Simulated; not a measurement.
A set of 12 reactions (substitution), with CCSD(T)/CBS values in kJ/mol:

```
                                                                          reaction     ΔE
                            `CC(C)C=O` + `[SH][Cd][Cl]` → `C[S][Cd][Cl]` + `CCC=O`   33.4
                                       `C#C[SiH3]` + `CC(O)O` → `C#COC(C)O` + SiH₄  130.6
                                          `CCC1=CCCC1` + HCl → `CCCl` + `C1=CCCC1`   31.6
                                               `CC(Cl)C=N` + H₂S → `N=CS` + `CCCl`    7.5
`C[Si@@H](Cl)S[Si@@H](F)Cl` + `FCN[SiH3]` → `CN([SiH3])CF` + `F[SiH](Cl)S[SiH2]Cl`   88.6
                                            `CC(O)(O)O` + HCl → `OC(O)(O)Cl` + CH₄   16.7
                                `C#CC#N` + `[SiH3][SeH]` → `C#C[Se][SiH3]` + `C#N`   26.0
                                       `CBC(C)=O` + `CC(N)O` → `CNC(C)O` + `CBC=O`   71.3
                             `C[O][Mg][CH3]` + `FB[SeH]` → `C[Se]BF` + `C[O][MgH]`   37.5
                           `C/C(C=S)=C/N` + `O[SiH2]O` → `O[SiH2]OC=S` + `C/C=C/N`   62.1
                                `F[CH2][GaH][SH]` + `BCS` → `BCSCF` + `[SH][GaH2]`    4.7
  `C[O][Ga]([OH])[Cl]` + `O[Si]1(Cl)CO1` → `CO[Si]1(Cl)CO1` + `[OH][Ga]([OH])[Cl]`   -4.8
```

Calculated with an electronic-structure code (gas phase, PBE0-D4/def2-TZVP geometries, no zero-point term in ΔE). CCSD(T)/CBS is the MP2 limit (def2-TZVPP, def2-QZVPP) plus CCSD(T) − MP2 in def2-TZVPP, frozen cores. This one scheme is used for every species. Double bonds are as drawn, so ΔE can hold a change between cis and trans. DFT in def2-TZVPP. def2 core potentials past Kr. For Cd, Ga, Mg, Se outer-core shells are correlated without core-valence functions, which leaves a few kJ/mol of doubt a bond. Scalar relativity is left out up to krypton. Each species was taken in one conformer, which may not be the lowest.

**Question.** Give the mean, mean absolute and largest difference (level minus CCSD(T)/CBS, kJ/mol) for: PBE-D4, r2SCAN-D4, ωB97X-V, ωB97M-V, B2PLYP, r2SCAN, PBE0, HF/def2-TZVPP, SCS-MP2/def2-TZVPP, HF/def2-QZVPP, MP2/def2-QZVPP, SCS-MP2/def2-QZVPP, HF/CBS(def2), MP2/CBS(def2). (Best estimate.)

**Answer.** The program gave:
```
             level  mean  mean absolute  largest
            PBE-D4  -4.6            9.7    -23.4
         r2SCAN-D4  -2.3            8.6    -21.9
           ωB97X-V  -4.9            5.0    -16.3
           ωB97M-V  -3.2            3.7    -11.2
            B2PLYP  -3.0            5.1    -10.8
            r2SCAN  -2.6            8.8    -22.2
              PBE0  -3.6            7.2    -17.0
     HF/def2-TZVPP  -6.6            7.0    -21.0
SCS-MP2/def2-TZVPP  -1.8            2.1     -6.9
     HF/def2-QZVPP  -6.7            7.1    -21.3
    MP2/def2-QZVPP   1.3            2.4     10.8
SCS-MP2/def2-QZVPP  -1.3            1.6     -4.0
      HF/CBS(def2)  -6.7            7.1    -21.4
     MP2/CBS(def2)   1.8            3.1     12.6
```

The largest T1 diagnostic in the set is 0.017, for `CBC(C)=O` (customary mark 0.02).

CCSD(T)/CBS is a level of theory with its own doubt, and the functionals carry their triple-zeta basis error, so these figures describe this set and don't rank the functionals.

Wall times of runs on species here (2 to 19 atoms): PBE-D4/def2-TZVPP single point (46 runs), 0.2 to 5.5 s each on 2 to 4 threads, plus one NVIDIA H100 GPU for 3 of the runs; r2SCAN-D4/def2-TZVPP single point (46 runs), 0.45 to 10 s each on 2 to 4 threads, plus one NVIDIA H100 GPU for 3 of the runs; B97M-V/def2-TZVPP single point (33 runs), 0.55 to 22 s each on 2 to 4 threads, plus one NVIDIA H100 GPU for one of the runs; wB97M-V/def2-TZVPP single point (46 runs), 0.7 to 29 s each on 2 to 4 threads, plus one NVIDIA H100 GPU for 3 of the runs; PBE0-D4/def2-TZVP relaxation (46 runs), 0.6 s to 2.2 min each on 2 to 4 threads, plus one NVIDIA H100 GPU for 4 of the runs; PBE0-D4/def2-TZVP vibrational analysis (32 runs), 1.5 s to 6.3 min each on 2 to 4 threads. They ran on various AMD EPYC, Arm Neoverse and Intel Xeon processors (where recorded). Some hosts and some GPUs were shared with other jobs. The program was a development build.
